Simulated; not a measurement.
The numbers below are computed, except where a source is named.
All-electron atom: the radium ion Ra55+ in [Ar] 3d10 4s2 4p3.

Level of theory: scalar-relativistic Kohn-Sham, BLYP, spin-polarised, spherical densities, finite nucleus; open shells are filled with parallel spins first (spin-orbit coupling, left out, can overturn this in heavy ions); Fermi nuclear charge, rms radius 5.7211 fm (a radial shooting solver on a logarithmic mesh with Libxc functionals).

Energy parts (hartree):
| part | energy |
|---|---|
| total | -22586.3159 |
| kinetic | 26426.6996 |
| electron-nucleus | -52663.8644 |
| Hartree | 3965.8157 |
| exchange-correlation | -314.9668 |

Orbitals (lengths in bohr, moments of r in powers of bohr; r(max) is where P^2 peaks; r(90%) holds 90 % of the orbital's charge):
orbital  occ.  eigenvalue (hartree)  r(90%)  <1/r>    r(max)
1s up       1             -3941.486  0.0268  113.5  0.008785
1s down     1             -3941.332  0.0268  113.5  0.008785
2s up       1             -816.8471  0.0953  26.76   0.05162
2s down     1             -816.7634  0.0953  26.76   0.05162
2p up       3             -706.6753  0.0919  22.87   0.04359
2p down     3             -706.5487  0.0919  22.86   0.04359
3s up       1             -282.7262   0.228  10.07    0.1447
3s down     1             -282.5905   0.227  10.07    0.1447
3p up       3             -251.4736   0.235  8.965    0.1459
3p down     3             -251.3200   0.235  8.967    0.1459
3d up       5             -223.5886   0.219  8.358    0.1185
3d down     5             -223.4470   0.219  8.361    0.1185
4s up       1             -137.2533   0.435  4.924    0.3053
4s down     1             -136.5725   0.436  4.930    0.3049
4p up       3             -125.5071   0.455  4.504    0.3175
4p down     0             -124.8247   0.456  4.505    0.3172

The highest occupied level is 4p up at -3415.2 eV. The density falls to 0.001 e/bohr^3 at r = 0.81 bohr. Spin moment in Bohr magnetons: 3. The spin density at the nucleus is -138.1 e/bohr^3 (1s -112.5, 2s 31.7, 3s 12.9, 4s -70.2). For comparison, the ionisation energy in NIST's Atomic Spectra Database is 3368 eV (theoretical). In exact Kohn-Sham theory the highest level is minus the ionisation energy, but local and semilocal functionals leave it too shallow, through self-interaction and a potential that decays too fast; potentials with the right tail come closer.

Cost: the run behind this took 0.18 s of wall time on one thread (processor not recorded).
